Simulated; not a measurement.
Reactions of `C[SiH](F)CS`.

Isolated molecules relaxed with PBE0-D4/def2-TZVP; ΔE leaves out vibrations. CCSD(T)/CBS adds triple-zeta CCSD(T) − MP2 to the extrapolated MP2 energy (def2 sets, frozen cores). This one scheme is used for every species, atoms too. DFT in def2-TZVPP. No spin–orbit coupling; open shells (•) take unrestricted orbitals. Spin–orbit coupling would lower the free atoms: a little for C, F, S, Si. For Ge outer-core shells are correlated without core-valence functions, so the limit isn't a true one: a few kJ/mol of doubt a bond, and 10 to 20 or more in all where bonds break to atoms. Scalar relativity is left out up to krypton. One conformer a species, not always the lowest.

| reaction | CCSD(T)/CBS(def2) (kcal/mol) |
| --- | --- |
| `C[SiH](F)CS` + NH₃ → `C[SiH](N)CS` + H–F | 21.1 |
| `C[SiH](F)CS` → `FCS` + `C[SiH]` | 111.0 |
| `C[SiH](F)CS` + `F[SiH2][GeH3]` → `C[SiH](F)[SiH2]F` + `S[CH2][GeH3]` | 11.7 |
| `C[SiH](F)CS` → 2 C• + F• + 7 H• + S• + Si• | 1051.6 |
| `C[SiH](F)CS` + `BO` → `BO[SiH](C)F` + CH₃SH | -24.6 |
| `C[SiH](F)CS` + `NC1C[SiH2]1` → `CNC1C[SiH2]1` + `F[SiH2]CS` | ? |
| `C[SiH](F)CS` + PH₃ → `C[SiH](F)P` + CH₃SH | -3.2 |
| `C[SiH](F)CS` + H–F → `C[SiH](F)CF` + H₂S | ? |
| `C[SiH](F)CS` + H₂O → `O[SiH](F)CS` + CH₄ | -25.7 |
| `C[SiH](F)CS` + `O[SiH](O)S` → `C[SiH](F)S[SiH](O)O` + CH₃SH | ? |

(1) Fill in the missing values. (Estimate.)

Largest T1 diagnostic: 0.014, for `BO`.

Results:

(1) The calculation gave: `C[SiH](F)CS` + `NC1C[SiH2]1` → `CNC1C[SiH2]1` + `F[SiH2]CS`: +18.9 kcal/mol; `C[SiH](F)CS` + H–F → `C[SiH](F)CF` + H₂S: +15.9 kcal/mol; `C[SiH](F)CS` + `O[SiH](O)S` → `C[SiH](F)S[SiH](O)O` + CH₃SH: -18.8 kcal/mol.

Wall times of runs on species here (2 to 14 atoms): PBE0-D4/def2-TZVPP single point (24 runs), 0.15 to 6 s each on 2 to 4 threads, plus one NVIDIA H100 GPU for one of the runs; CCSD(T)/def2-TZVPP single point (24 runs), 0.25 s to 8.4 min each on 2 to 4 threads, plus one NVIDIA H100 GPU for one of the runs. They ran on various AMD EPYC, Arm Neoverse and Intel Xeon processors (where recorded). Some hosts and some GPUs were shared, and the program was a development build.
